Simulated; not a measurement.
The gradient vanishes at this geometry of C2H7NSi (drawn as [H]/N=C\[SiH2]C).

```xyz
11

H      1.7372     2.1615    -0.6894
N      1.9539     1.3048    -1.2281
C      1.1667     0.3449    -0.9073
Si    -0.2412     0.4132     0.3836
C     -1.1453    -1.2285     0.5321
H      1.3421    -0.6057    -1.4468
H      0.3685     0.8130     1.6934
H     -1.1775     1.5086    -0.0297
H     -1.9499    -1.1654     1.2784
H     -1.5962    -1.5173    -0.4283
H     -0.4582    -2.0291     0.8420
```
Charge 0, spin multiplicity 1.

Task: Is this stationary point a minimum or a saddle point for PBE/def2-TZVP, restricted? Give the evidence from the Hessian.

Result: First-order saddle, 80i cm⁻¹. Modes (cm⁻¹): 80i, 140, 146, 323, 406, 554, 605, 695, 729, 743, 853, 865, 911, 1130, 1186, 1237, 1367, 1408, 1409, 1595, 2144, 2147, 2928, 2977, 3057, 3059, 3265. The lowest imaginary mode moves mainly H6, H1. Stepping along it and relaxing lowers the energy by 0.92 kcal/mol: the bonds are kept (that point against this one: another conformation, C–Si–C–N torsions 121° against 180°), and the point group is then C1 (minimum). Another start of this set ends 0.16 kcal/mol lower than the final point (same bonds; that end against this one: another conformation, C–Si–C–N torsions 0° against 121°; Cs).
